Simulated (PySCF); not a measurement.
C5H15NSi, charge +1, doublet, at a GFN2-xTB geometry (a state made from the parent by changing its charge; the spin is typed, not shown lowest); B3LYP/STO-3G run with PySCF.

Here is a job for PySCF.
```python
from pyscf import gto, scf, dft

mol = gto.Mole()
mol.atom = '''
    C     1.66631744   -1.07735153    0.99444772
    N     1.08480118   -0.23361964    0.01038873
    C     1.98885817    0.26785928   -0.96356728
    Si   -0.64323985    0.18076934    0.01632876
    C    -1.41705726   -1.24276067   -1.02809155
    C    -1.25298730    0.10038893    1.81315466
    C    -0.85183688    1.85416241   -0.85350801
    H     0.90054304   -1.56308807    1.59127681
    H     2.31007568   -1.83105018    0.53277412
    H     2.30686906   -0.49486115    1.66809879
    H     2.59397220   -0.53911882   -1.38678821
    H     1.45812848    0.78326833   -1.75770856
    H     2.69375754    0.97243580   -0.50549762
    H    -1.22567883   -2.20767513   -0.57103397
    H    -2.48869804   -1.08638974   -1.07851229
    H    -1.01627798   -1.24453578   -2.03602595
    H    -0.59500774    0.64115128    2.48762884
    H    -1.35343795   -0.91651183    2.18168537
    H    -2.23520954    0.55914069    1.87949676
    H    -1.85589513    2.22902150   -0.67685766
    H    -0.72426613    1.79082981   -1.93056946
    H    -0.15689027    2.59815918   -0.47390408
'''
mol.basis = 'sto-3g'
mol.charge = 1
mol.spin = 1
mol.verbose = 4
mol.build()

mf = dft.UKS(mol)
mf.xc = 'b3lyp'
mf.init_guess = 'atom'
mf.kernel()
mf.analyze()
```

Output, abridged:

```
PySCF version 2.14.0

[INPUT] verbose = 4
[INPUT] num. atoms = 22
[INPUT] num. electrons = 65
[INPUT] charge = 1
[INPUT] spin (= nelec alpha-beta = 2S) = 1
[INPUT] symmetry False subgroup None
[INPUT] Mole.unit = angstrom
[INPUT] Symbol           X                Y                Z      unit          X                Y                Z       unit  Magmom
[...]
nuclear repulsion = 413.398744661387
number of shells = 38
number of NR pGTOs = 162
number of NR cGTOs = 54
basis = sto-3g
ecp = {}

******** <class 'pyscf.dft.uks.UKS'> ********
method = UKS
initial guess = atom
damping factor = 0
level_shift factor = 0
DIIS = <class 'pyscf.scf.diis.CDIIS'>
diis_start_cycle = 1
diis_space = 8
diis_damp = 0
SCF conv_tol = 1e-09
SCF conv_tol_grad = None
SCF max_cycles = 50
direct_scf = True
direct_scf_tol = 1e-13
number electrons alpha = 33  beta = 32
XC library pyscf.dft.libxc version 7.1.2
    S. Lehtola, C. Steigemann, M. J. T. Oliveira, and M. A. L. Marques,  SoftwareX 7, 1–5 (2018)
XC functionals = b3lyp
    P. J. Stephens, F. J. Devlin, C. F. Chabalowski, and M. J. Frisch,  J. Phys. Chem. 98, 11623 (1994)
radial grids:
    Treutler-Ahlrichs [JCP 102, 346 (1995); DOI:10.1063/1.469408] (M4) radial grids

becke partition: Becke, JCP 88, 2547 (1988); DOI:10.1063/1.454033
pruning grids: <function nwchem_prune>
grids dens level: 3
symmetrized grids: False
atomic radii adjust function: <function treutler_atomic_radii_adjust>
small_rho_cutoff = 0
Set gradient conv threshold to 3.16228e-05
Spherically averaged atomic HF for {'N', 'Si', 'H', 'C'}

******** <class 'pyscf.scf.atom_hf.AtomSphAverageRHF'> ********
method = AtomSphAverageRHF
initial guess = minao
damping factor = 0
level_shift factor = 0
DIIS = <class 'pyscf.scf.diis.CDIIS'>
diis_start_cycle = 1
diis_space = 8
diis_damp = 0
SCF conv_tol = 1e-09
SCF conv_tol_grad = None
SCF max_cycles = 50
direct_scf = True
direct_scf_tol = 1e-13
atom = C
Set gradient conv threshold to 3.16228e-05
Initial guess from minao.
init E= -36.7517431777338
cycle= 1 E= -36.7619269638614  delta_E= -0.0102  |g|=    0  |ddm|= 0.0245
cycle= 2 E= -36.7619269638615  delta_E= -2.13e-14  |g|=    0  |ddm|= 1.91e-15
Extra cycle  E= -36.7619269638615  delta_E=    0  |g|=    0  |ddm|=    0
Atomic HF for atom  C  converged. SCF energy = -36.7619269638615

******** <class 'pyscf.scf.atom_hf.AtomSphAverageRHF'> ********
method = AtomSphAverageRHF
initial guess = minao
damping factor = 0
level_shift factor = 0
DIIS = <class 'pyscf.scf.diis.CDIIS'>
diis_start_cycle = 1
diis_space = 8
diis_damp = 0
SCF conv_tol = 1e-09
SCF conv_tol_grad = None
SCF max_cycles = 50
direct_scf = True
direct_scf_tol = 1e-13
atom = N
Set gradient conv threshold to 3.16228e-05
Initial guess from minao.
init E= -53.063778033402
cycle= 1 E= -53.0852289821519  delta_E= -0.0215  |g|=    0  |ddm|= 0.0262
cycle= 2 E= -53.0852289821519  delta_E= 7.11e-15  |g|=    0  |ddm|= 5.44e-16
Extra cycle  E= -53.0852289821519  delta_E= 7.11e-15  |g|=    0  |ddm|= 4.71e-16
Atomic HF for atom  N  converged. SCF energy = -53.0852289821519

******** <class 'pyscf.scf.atom_hf.AtomSphAverageRHF'> ********
method = AtomSphAverageRHF
initial guess = minao
damping factor = 0
level_shift factor = 0
DIIS = <class 'pyscf.scf.diis.CDIIS'>
diis_start_cycle = 1
diis_space = 8
diis_damp = 0
SCF conv_tol = 1e-09
SCF conv_tol_grad = None
SCF max_cycles = 50
direct_scf = True
direct_scf_tol = 1e-13
atom = Si
Set gradient conv threshold to 3.16228e-05
Initial guess from minao.
init E= -284.995762085455
cycle= 1 E= -285.156087816846  delta_E= -0.16  |g|=    0  |ddm|= 0.129
cycle= 2 E= -285.156209299748  delta_E= -0.000121  |g|=    0  |ddm|= 0.00991
cycle= 3 E= -285.156209360337  delta_E= -6.06e-08  |g|=    0  |ddm|= 0.000226
cycle= 4 E= -285.156209360337  delta_E= 5.68e-14  |g|=    0  |ddm|= 5.5e-08
Extra cycle  E= -285.156209360336  delta_E= 1.71e-13  |g|=    0  |ddm|= 5.13e-08
Atomic HF for atom  Si  converged. SCF energy = -285.156209360336

******** 1 electron system ********
Atomic HF for atom  H  converged. SCF energy = -0.466581849557275

tot grids = 250792
init E= -535.988071963161

cycle= 1 E= -537.172110722731  delta_E= -1.18  |g|= 0.308  |ddm|= 4.22
cycle= 2 E= -537.177906274078  delta_E= -0.0058  |g|= 0.302  |ddm|= 0.97
cycle= 3 E= -537.239896118792  delta_E= -0.062  |g|= 0.082  |ddm|= 0.549
cycle= 4 E= -537.244019649859  delta_E= -0.00412  |g|= 0.01  |ddm|= 0.113
cycle= 5 E= -537.244107525689  delta_E= -8.79e-05  |g|= 0.00602  |ddm|= 0.0237
cycle= 6 E= -537.244132096535  delta_E= -2.46e-05  |g|= 0.00117  |ddm|= 0.00932
cycle= 7 E= -537.244133565949  delta_E= -1.47e-06  |g|= 0.000357  |ddm|= 0.00323
cycle= 8 E= -537.244133655808  delta_E= -8.99e-08  |g|= 0.000103  |ddm|= 0.000654
cycle= 9 E= -537.244133666506  delta_E= -1.07e-08  |g|= 3.08e-05  |ddm|= 0.000225
cycle= 10 E= -537.244133667374  delta_E= -8.69e-10  |g|= 1.31e-05  |ddm|= 7.23e-05
Extra cycle  E= -537.244133667445  delta_E= -7.05e-11  |g|= 1.11e-05  |ddm|= 3.46e-05
converged SCF energy = -537.244133667445  <S^2> = 0.75368298  2S+1 = 2.0036796
**** SCF Summaries ****
Total Energy =                        -537.244133667444657
Nuclear Repulsion Energy =             413.398744661386729
One-electron Energy =                -1543.843424906641303
Two-electron Energy =                  593.200546577809860
Two-electron Coulomb Energy =          653.489730123219374
DFT Exchange-Correlation Energy =      -60.289183545409522
**** MO energy ****
                             alpha | beta                alpha | beta
[...]
To work with the spin densities directly, `use mulliken_meta_spin()` only printing them here.

 ** Mulliken spin pop alpha/beta on meta-lowdin orthogonal AOs **
 ** Mulliken Spin Density (per AO)  **
spin_pop of  0 C 1s        0.00000
spin_pop of  0 C 2s       -0.00741
spin_pop of  0 C 2px      -0.00873
spin_pop of  0 C 2py      -0.00883
spin_pop of  0 C 2pz      -0.01230
spin_pop of  1 N 1s       -0.00001
spin_pop of  1 N 2s        0.03078
spin_pop of  1 N 2px       0.05118
spin_pop of  1 N 2py       0.47256
spin_pop of  1 N 2pz       0.26222
spin_pop of  2 C 1s        0.00000
spin_pop of  2 C 2s       -0.00743
spin_pop of  2 C 2px      -0.01335
spin_pop of  2 C 2py      -0.00609
spin_pop of  2 C 2pz      -0.01051
spin_pop of  3 Si 1s       -0.00000
spin_pop of  3 Si 2s        0.00000
spin_pop of  3 Si 3s       -0.00790
spin_pop of  3 Si 2px      -0.00001
spin_pop of  3 Si 2py      -0.00000
spin_pop of  3 Si 2pz      -0.00000
spin_pop of  3 Si 3px      -0.01878
spin_pop of  3 Si 3py      -0.01001
spin_pop of  3 Si 3pz      -0.00712
spin_pop of  4 C 1s       -0.00000
spin_pop of  4 C 2s        0.00981
spin_pop of  4 C 2px       0.01933
spin_pop of  4 C 2py       0.03808
spin_pop of  4 C 2pz       0.02298
spin_pop of  5 C 1s       -0.00000
spin_pop of  5 C 2s        0.00242
spin_pop of  5 C 2px       0.00292
spin_pop of  5 C 2py       0.00065
spin_pop of  5 C 2pz       0.01411
spin_pop of  6 C 1s       -0.00000
spin_pop of  6 C 2s        0.00200
spin_pop of  6 C 2px       0.00089
spin_pop of  6 C 2py       0.01126
spin_pop of  6 C 2pz       0.00243
spin_pop of  7 H 1s        0.00380
spin_pop of  8 H 1s        0.03114
spin_pop of  9 H 1s        0.05433
spin_pop of  10 H 1s        0.03344
spin_pop of  11 H 1s        0.00300
spin_pop of  12 H 1s        0.05346
spin_pop of  13 H 1s       -0.00205
spin_pop of  14 H 1s        0.00183
spin_pop of  15 H 1s       -0.00202
spin_pop of  16 H 1s       -0.00044
spin_pop of  17 H 1s       -0.00072
spin_pop of  18 H 1s        0.00007
spin_pop of  19 H 1s        0.00000
spin_pop of  20 H 1s       -0.00064
spin_pop of  21 H 1s       -0.00038
 ** Mulliken Spin Density (per atom)  **
spin density of  0 C =     -0.03726
spin density of  1 N =      0.81672
spin density of  2 C =     -0.03738
spin density of  3 Si =     -0.04382
spin density of  4 C =      0.09020
spin density of  5 C =      0.02011
spin density of  6 C =      0.01659
spin density of  7 H =      0.00380
spin density of  8 H =      0.03114
spin density of  9 H =      0.05433
spin density of  10 H =      0.03344
spin density of  11 H =      0.00300
spin density of  12 H =      0.05346
spin density of  13 H =     -0.00205
spin density of  14 H =      0.00183
spin density of  15 H =     -0.00202
spin density of  16 H =     -0.00044
spin density of  17 H =     -0.00072
spin density of  18 H =      0.00007
spin density of  19 H =      0.00000
spin density of  20 H =     -0.00064
spin density of  21 H =     -0.00038
 ** Mulliken pop alpha/beta on meta-lowdin orthogonal AOs **
 ** Mulliken pop       alpha | beta **
In total            33.00000 | 32.00000
 ** Mulliken atomic charges   ( Nelec_alpha | Nelec_beta ) **
charge of  0C =     -0.08089  (     3.02182      3.05907 )
charge of  1N =     -0.00662  (     3.91167      3.09495 )
charge of  2C =     -0.08110  (     3.02186      3.05924 )
charge of  3Si =      0.77012  (     6.59303      6.63685 )
charge of  4C =     -0.26851  (     3.17935      3.08916 )
charge of  5C =     -0.28558  (     3.15285      3.13274 )
charge of  6C =     -0.28634  (     3.15147      3.13488 )
charge of  7H =      0.09217  (     0.45581      0.45201 )
charge of  8H =      0.10283  (     0.46415      0.43302 )
charge of  9H =      0.10964  (     0.47234      0.41802 )
charge of  10H =      0.10351  (     0.46496      0.43153 )
charge of  11H =      0.09219  (     0.45540      0.45240 )
charge of  12H =      0.10938  (     0.47204      0.41858 )
charge of  13H =      0.06591  (     0.46602      0.46807 )
charge of  14H =      0.07775  (     0.46204      0.46021 )
charge of  15H =      0.06613  (     0.46593      0.46794 )
charge of  16H =      0.06514  (     0.46721      0.46765 )
charge of  17H =      0.06710  (     0.46609      0.46681 )
charge of  18H =      0.07725  (     0.46141      0.46134 )
charge of  19H =      0.07741  (     0.46129      0.46129 )
charge of  20H =      0.06716  (     0.46610      0.46674 )
charge of  21H =      0.06535  (     0.46713      0.46751 )

WARN: System has nonzero charge 1; the dipole moment is origin-dependent.
Location of origin: [0. 0. 0.]

Dipole moment(X, Y, Z, Debye):  3.13274, -0.53619,  0.12632
```
